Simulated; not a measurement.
`C[Si](C)(C)[CH2][In]([Cl])[Cl]`. Charge 0, multiplicity 1. In takes the def2 core potential. The structure was optimised at the PBE0-D4/def2-TZVP level. It is one conformer, not always the lowest.

```xyz
19

C    -0.294    2.154   -0.932
Si    0.084    0.521   -0.098
C    -0.886    0.384    1.503
C     1.913    0.363    0.252
C    -0.436   -0.891   -1.232
In   -0.546   -2.715   -0.151
Cl   -2.477   -3.964    0.188
Cl    1.269   -3.657    0.965
H    -1.363    2.257   -1.134
H     0.010    2.992   -0.300
H     0.237    2.242   -1.883
H    -0.601   -0.503    2.080
H    -0.699    1.248    2.148
H    -1.964    0.338    1.321
H     2.499    0.452   -0.666
H     2.152   -0.602    0.709
H     2.246    1.148    0.937
H    -1.426   -0.734   -1.667
H     0.282   -1.034   -2.043
```

(1) What is the dipole moment at ωB97M-V/def2-TZVPP? (An estimate is asked.)

(2) And with PBE, r2SCAN, B3LYP? (Best estimate.)

(3) Give the Mulliken charges with ωB97M-V, PBE, r2SCAN in def2-TZVPP. (An estimate is asked.)

## Answers

(1) Computed: 4.26 D, with components (0.36, 3.80, -1.88) D in this frame, pointing from negative to positive charge.

(2) The program gave: PBE 4.32 D, r2SCAN 4.44 D, B3LYP 4.38 D.

(3) The program gave:
```csv
atom,ωB97M-V,PBE,r2SCAN
C1,-0.45,-0.37,-0.32
Si2,0.39,0.27,0.39
C3,-0.46,-0.37,-0.30
C4,-0.41,-0.34,-0.28
C5,-0.55,-0.42,-0.44
In6,0.78,0.78,0.83
Cl7,-0.34,-0.35,-0.38
Cl8,-0.35,-0.36,-0.39
H9,0.11,0.10,0.07
H10,0.11,0.10,0.07
H11,0.11,0.10,0.07
H12,0.12,0.10,0.07
H13,0.12,0.10,0.07
H14,0.14,0.11,0.09
H15,0.12,0.10,0.07
H16,0.12,0.10,0.08
H17,0.12,0.10,0.07
H18,0.17,0.14,0.12
H19,0.16,0.12,0.11
```

B3LYP here is the variant with VWN-RPA as its local correlation; programs differ in this.

Wall-clock times of runs on this molecule (19 atoms): PBE0-D4/def2-TZVPP single point, 4.2 s; B97M-V/def2-TZVPP single point, 5.5 s; wB97M-V/def2-TZVPP single point, 9.5 s; PBE0-D4/def2-TZVP relaxation, 47 s. They ran on one NVIDIA H100 GPU, with 4 threads of AMD EPYC 7R13. The hosts and some GPUs were shared with other jobs. The program was a development build.
